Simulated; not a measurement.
Valence configurations of Md (all share [Rn]). Calculated with a radial shooting solver on a logarithmic mesh with Libxc functionals: Dirac Kohn-Sham, BLYP, spin-unpolarised, spherical densities, finite nucleus; open shells are shared between the two j in proportion to 2j + 1; Fermi nuclear charge, rms radius 5.89 fm (estimated from 0.836 A^(1/3) + 0.57 fm). Energies are relative to 5f13 7s2; eigenvalues in eV.

[
 {"valence": "5f13 7s2", "E (eV)": "0.000", "e(5f5/2)": "-6.233", "e(5f7/2)": "-4.094", "e(6d3/2)": "-", "e(6d5/2)": "-", "e(7p1/2)": "-"},
 {"valence": "5f13 6d2", "E (eV)": "7.370", "e(5f5/2)": "-6.615", "e(5f7/2)": "-4.477", "e(6d3/2)": "-1.078", "e(6d5/2)": "-0.728", "e(7p1/2)": "-"},
 {"valence": "5f12 6d1 7s2", "E (eV)": "6.581", "e(5f5/2)": "-11.189", "e(5f7/2)": "-8.939", "e(6d3/2)": "-1.819", "e(6d5/2)": "-1.205", "e(7p1/2)": "-"},
 {"valence": "5f13.5 7s1.5", "E (eV)": "0.006", "e(5f5/2)": "-3.763", "e(5f7/2)": "-1.681", "e(6d3/2)": "-", "e(6d5/2)": "-", "e(7p1/2)": "-"},
 {"valence": "5f12.5 6d0.5 7s2", "E (eV)": "2.819", "e(5f5/2)": "-8.801", "e(5f7/2)": "-6.606", "e(6d3/2)": "-1.248", "e(6d5/2)": "-0.756", "e(7p1/2)": "-"},
 {"valence": "5f11 6d1 7s2 7p1", "E (eV)": "18.538", "e(5f5/2)": "-18.642", "e(5f7/2)": "-16.278", "e(6d3/2)": "-4.826", "e(6d5/2)": "-3.857", "e(7p1/2)": "-2.796"},
 {"valence": "5f11 6d1.5 7s2 7p0.5", "E (eV)": "17.575", "e(5f5/2)": "-17.219", "e(5f7/2)": "-14.858", "e(6d3/2)": "-3.824", "e(6d5/2)": "-2.927", "e(7p1/2)": "-2.307"},
 {"valence": "5f13 7s1 7p1", "E (eV)": "3.423", "e(5f5/2)": "-8.135", "e(5f7/2)": "-5.993", "e(6d3/2)": "-", "e(6d5/2)": "-", "e(7p1/2)": "-2.089"},
 {"valence": "5f13 6d1 7s1", "E (eV)": "3.674", "e(5f5/2)": "-6.489", "e(5f7/2)": "-4.350", "e(6d3/2)": "-0.871", "e(6d5/2)": "-0.524", "e(7p1/2)": "-"}
]

NIST lists [Rn] 5f13 7s2 as the ground configuration; this level of theory agrees among the configurations tried. The energies are those of spherical spin-averaged densities, not of single terms. No valid solution was reached for [Rn] 5f14 7s1.

Run times: 10 timed runs behind this (1 unconverged or failed) lasted 0.18 to 0.91 s of wall time each (median 0.2 s), on one thread (processor not recorded).
